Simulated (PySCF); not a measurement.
Choosing a molecule for a target property.

Each SMILES stands for a single optimised conformer of the isolated species, non-relativistic unless stated; the electronic structure was computed with PySCF and density fitting.

The conformers computed, where there is a choice (atom-mapped SMILES and torsion angles):
- `[CH3:1][O:2][C:3](=[O:4])[SiH2:5][O:6][C:7]([CH3:8])=[O:9]`: C1–O2–C3–O4 0°, O2–C3–Si5–O6 5°, C3–Si5–O6–C7 180°, Si5–O6–C7–C8 179°
- `[CH3:1][C:2](=[O:3])[O:4][SiH2:5][O:6][C:7]([CH3:8])=[O:9]`: C1–C2–O4–Si5 179°, C2–O4–Si5–O6 -179°, O4–Si5–O6–C7 179°, Si5–O6–C7–C8 -179°
- `[CH3:1][CH2:2][C@H:3]([F:4])[SiH2:5][O:6][SiH3:7]`: C1–C2–C3–F4 -56°, C2–C3–Si5–O6 66°, C3–Si5–O6–Si7 45°
- `[CH3:1][O:2][c:3]1[cH:4][cH:5][s:6][c:7]1[C:8](=[O:9])[Br:10]`: C1–O2–C3–C4 0°, S6–C7–C8–O9 180°
- `[CH3:1][O:2][Si@@H:3]([F:4])[CH2:5][CH2:6][SiH3:7]`: C1–O2–Si3–F4 64°, O2–Si3–C5–C6 175°, Si3–C5–C6–Si7 62°

The conformers of `CC1=CC[P@](C)(=S)C1` and `Cl[C@H]1C=C[CH2][GeH2]1` aren't listed.

Task: Wanted: static isotropic polarisability between 86 au and 100 au (CAM-B3LYP/def2-SVPD) and lowest triplet excitation (Tamm–Dancoff) below 6 eV (TDA CAM-B3LYP/def2-SVPD), at PBE0-D3(BJ)/def2-SVP geometries. Which candidate meets both?
A. `c1(C(Br)=O)sccc1OC`
B. `CC1=CC[P@](C)(=S)C1`
C. `CC[C@H](F)[SiH2]O[SiH3]`
D. `[SiH2](OC(=O)C)OC(=O)C`
E. `COC(=O)[SiH2]OC(C)=O`

Result: E. Computed values:
| species | static isotropic polarisability | lowest triplet excitation (Tamm–Dancoff) |
| --- | --- | --- |
| [SiH2](OC(=O)C)OC(=O)C | 84.6 au | 5.41 eV |
| COC(=O)[SiH2]OC(C)=O | 87.3 au | 4.53 eV |
| CC[C@H](F)[SiH2]O[SiH3] | 92.4 au | 6.70 eV |
| CC1=CC[P@](C)(=S)C1 | 115.5 au | 4.16 eV |
| c1(C(Br)=O)sccc1OC | 122.9 au | 2.97 eV |

Task: Wanted: HOMO–LUMO gap above 10.3 eV (CAM-B3LYP/def2-SVPD) and HOMO energy below -8.5 eV (CAM-B3LYP/def2-SVPD), at PBE0-D3(BJ)/def2-SVP geometries. Which candidate meets both?
A. `O(C(C)=O)[SiH2]OC(=O)C`
B. `O=C(O[SiH2]C(=O)OC)C`
C. `Cl[C@H]1C=C[CH2][GeH2]1`
D. `CC1=CC[P@](C)(=S)C1`
E. `COc1ccsc1C(=O)Br`

Result: A. Computed values:
```
                species  HOMO–LUMO gap  HOMO energy
       COc1ccsc1C(=O)Br        7.19 eV     -8.28 eV
    CC1=CC[P@](C)(=S)C1        8.47 eV     -7.60 eV
Cl[C@H]1C=C[CH2][GeH2]1        9.39 eV     -8.82 eV
   O=C(O[SiH2]C(=O)OC)C        9.85 eV     -9.48 eV
 O(C(C)=O)[SiH2]OC(=O)C       10.75 eV     -9.90 eV
```

Task: Wanted: electronic spatial extent ⟨r²⟩ about the centre of nuclear charge between 1800 bohr² and 2200 bohr² (CAM-B3LYP/def2-SVPD) and smallest rotational constant below 0.8 GHz (PBE0-D3(BJ)/def2-SVP), at PBE0-D3(BJ)/def2-SVP geometries. Which candidate meets both?
A. `F[Si@@H](CC[SiH3])OC`
B. `CC[C@H](F)[SiH2]O[SiH3]`
C. `COc1ccsc1C(=O)Br`
D. `COC(=O)[SiH2]OC(C)=O`

Result: D. Computed values:
```csv
species,electronic spatial extent ⟨r²⟩ about the centre of nuclear charge,smallest rotational constant
CC[C@H](F)[SiH2]O[SiH3],1405 bohr²,0.913 GHz
F[Si@@H](CC[SiH3])OC,1613 bohr²,0.723 GHz
COC(=O)[SiH2]OC(C)=O,1942 bohr²,0.561 GHz
COc1ccsc1C(=O)Br,2521 bohr²,0.395 GHz
```

Task: Wanted: vertical ionisation energy above 10.5 eV (ΔSCF CAM-B3LYP/def2-SVPD) and lowest singlet excitation above 5 eV (TDDFT CAM-B3LYP/def2-SVPD), at PBE0-D3(BJ)/def2-SVP geometries. Which candidate meets both?
A. `COC(=O)[SiH2]OC(C)=O`
B. `COc1ccsc1C(=O)Br`
C. `CC(=O)O[SiH2]OC(C)=O`
D. `CO[Si@@H](F)CC[SiH3]`

Result: C. Computed values:
```csv
species,vertical ionisation energy,lowest singlet excitation
COc1ccsc1C(=O)Br,8.84 eV,4.51 eV
COC(=O)[SiH2]OC(C)=O,10.28 eV,5.20 eV
CO[Si@@H](F)CC[SiH3],10.44 eV,7.79 eV
CC(=O)O[SiH2]OC(C)=O,10.66 eV,5.92 eV
```

Wall times: PBE0-D3(BJ)/def2-SVP geometry optimisation (4 runs, 15 to 18 atoms), 2.6 to 10 min each; TDDFT CAM-B3LYP/def2-SVPD (7 runs, 13 to 19 atoms), 4.3 to 13 min each. They ran on one thread of various Arm Neoverse processors. The times give a sense of scale, and aren't a controlled comparison. The hosts were shared with other jobs.
